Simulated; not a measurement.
`C=C(F)[SiH2]Cl` + `O[SiH](O)CCl` → `O[SiH](O)C[SiH2]Cl` + `C=C(F)Cl`  (formal exchange of groups at the Si–C bond)

Calculated with an electronic-structure code (gas phase, PBE0-D4/def2-TZVP geometries, no zero-point term in ΔE). CCSD(T)/CBS is the MP2 limit (def2-TZVPP, def2-QZVPP) plus CCSD(T) − MP2 in def2-TZVPP, frozen cores. Functionals use def2-TZVPP. Each species was taken in one conformer, which may not be the lowest.

**Question.** Is it downhill or uphill in electronic energy at CCSD(T)/CBS, and by how much? (Best estimate.)

**Answer.** The program gave: Downhill: ΔE = -0.40 eV.

**Question.** What do these levels give: PBE, MP2/def2-TZVPP, CCSD/def2-TZVPP, CCSD(T)/def2-TZVPP, HF/def2-QZVPP, CCSD/CBS(def2)? (An estimate is asked.)

**Answer.** The calculation gave: PBE -0.46, MP2/def2-TZVPP -0.49, CCSD/def2-TZVPP -0.41, CCSD(T)/def2-TZVPP -0.43, HF/def2-QZVPP -0.23, CCSD/CBS(def2) -0.37 eV.

Largest T1 diagnostic among the species: 0.012.

The D4 term adds −0.07 eV with B3LYP and −0.04 eV with PBE0; it sums over pairs of atoms, weighted by their polarisabilities, and B3LYP, whose exchange is more repulsive, gets the larger term. In def2-TZVPP, CCSD(T) changes the Hartree–Fock value by −0.19 eV (the triples alone add −0.03 eV) and MP2 changes it by −0.25 eV.

B3LYP here is the variant with VWN-RPA as its local correlation; programs differ in this.

Wall times of runs on species here (6 to 13 atoms): PBE0-D4/def2-TZVPP single point (4 runs), 2.3 to 3.2 s each on 2 to 4 threads, plus one NVIDIA H100 GPU for one of the runs; PBE0-D4/def2-TZVP vibrational analysis, 73 s on 2 threads. They ran on AMD EPYC 7R13 or Arm Neoverse V1 (where recorded). Some hosts and some GPUs were shared, and the program was a development build.
